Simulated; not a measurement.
Values are calculated unless marked as measured or tabulated.
Fl I, 114 electrons, occupied as [Rn] 5f14 6d10 7s2 7p2 (a chosen configuration; the ground configuration is not known). Code: a radial shooting solver on a logarithmic mesh with Libxc functionals. Model: scalar-relativistic Kohn-Sham, PBE, spin-polarised, spherical densities, point nucleus; open shells are filled with parallel spins first (spin-orbit coupling, left out, can overturn this in heavy ions).

Unscreened Slater integrals over Kohn-Sham orbitals (hartree). They are taken over the spin-up orbitals.

integral       value
F0(7p,7p)    0.25430
F2(7p,7p)    0.13477
F0(7p,7s)    0.30331
G1(7p,7s)    0.13437
F0(7p,6d)    0.31828
F2(7p,6d)   0.099536
G1(7p,6d)   0.045055
G3(7p,6d)   0.034886
F0(7p,6p)    0.32748
F2(7p,6p)   0.067102
G0(7p,6p)  0.0092855
G2(7p,6p)   0.012896
F0(7s,7s)    0.41710
F0(7s,6d)    0.47187
G2(7s,6d)    0.16317
F0(7s,6p)    0.50603
G1(7s,6p)   0.061711
F0(6d,6d)    0.58185
F2(6d,6d)    0.30923
F4(6d,6d)    0.20766
F0(6d,6p)    0.66545
F2(6d,6p)    0.32912
G1(6d,6p)    0.37104
G3(6d,6p)    0.23450
F0(6p,6p)    0.81250
F2(6p,6p)    0.44562

Derived for the open shells (J is the average intra-shell exchange parameter used in DFT+U). 7p: J = F2/5 = 0.02695 hartree.

Timing: the run behind this took 0.58 s of wall time on one thread (processor not recorded).
